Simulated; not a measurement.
The gradient vanishes at this geometry of C2H6Ge2 (drawn as [GeH3][GeH]1[CH]=[CH]1).

```xyz
10

Ge    -0.7502     1.0541     1.4286
Ge    -0.4732    -0.6113    -0.3002
C      0.7682    -0.3328    -1.7416
C      1.2815    -1.1637    -0.8591
H     -2.1362     0.9001     2.0769
H      0.3267     0.8854     2.5120
H     -0.6337     2.4665     0.8341
H     -1.6349    -1.5889    -0.5447
H      1.0554     0.1186    -2.6839
H      2.1964    -1.7281    -0.7223
```
Charge 0, spin multiplicity 1.

### Question
Minimum or saddle, according to PBE0/def2-TZVP, restricted?

### Answer
First-order saddle, 62i cm⁻¹. Harmonic wavenumbers (cm⁻¹): 62i, 116, 151, 265, 470, 471, 526, 608, 623, 628, 724, 802 (the lowest ones). The lowest imaginary mode moves mainly H5, H7, H6. Stepping along it and relaxing lowers the energy by 0.40 kcal/mol: the bonds are kept (that point against this one: another conformation, H–Ge–Ge–H torsions 60/180° against 0/120°), and the point group is then Cs (minimum).
